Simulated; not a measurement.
Effect of the nuclear size on neutral livermorium, [Rn] 5f14 6d10 7s2 7p4. All-electron calculation, Dirac Kohn-Sham, relativistic LDA (MacDonald-Vosko exchange, VWN5 correlation), spin-unpolarised, spherical densities, finite nucleus; open shells are shared between the two j in proportion to 2j + 1; Fermi nuclear charge, rms radius 6.12 fm. Program: a radial shooting solver on a logarithmic mesh with Libxc functionals. The rms radius is varied about that value; shifts are against it.

rms radius (fm)  total energy shift (eV)  density at nucleus (e/bohr^3)  1s1/2 shift (meV)  2s1/2 shift (meV)  6s1/2 shift (meV)  6p1/2 shift (meV)  7s1/2 shift (meV)  7p1/2 shift (meV)  7p3/2 shift (meV)
5.1307                             -1220                        5.9e+07            -421000             -94400               -526              -87.1              -80.7              -7.42               3.56
5.8716                              -309                      5.142e+07            -107000             -23800               -133              -22.1              -20.4              -1.89              0.901
6.1226                                 0                      4.927e+07              0.000              0.000              0.000              0.000              0.000              0.000              0.000
6.343                                271                      4.753e+07              93500              20900                116               19.4               17.8               1.66             -0.792
6.7349                               752                      4.471e+07             260000              58000                323               54.1               49.5               4.62              -2.20

Slopes of the eigenvalues against <r^2> in GHz/fm^2, as finite differences over the two radii next to the reference (eigenvalue slopes, not the field-shift constants of lines): 1s1/2 8400000, 2s1/2 1880000, 6s1/2 10500, 6p1/2 1740, 7s1/2 1600, 7p1/2 149, 7p3/2 -71.1.

Cost: 5 timed runs behind this took 0.16 s of wall time each, on one thread (processor not recorded).
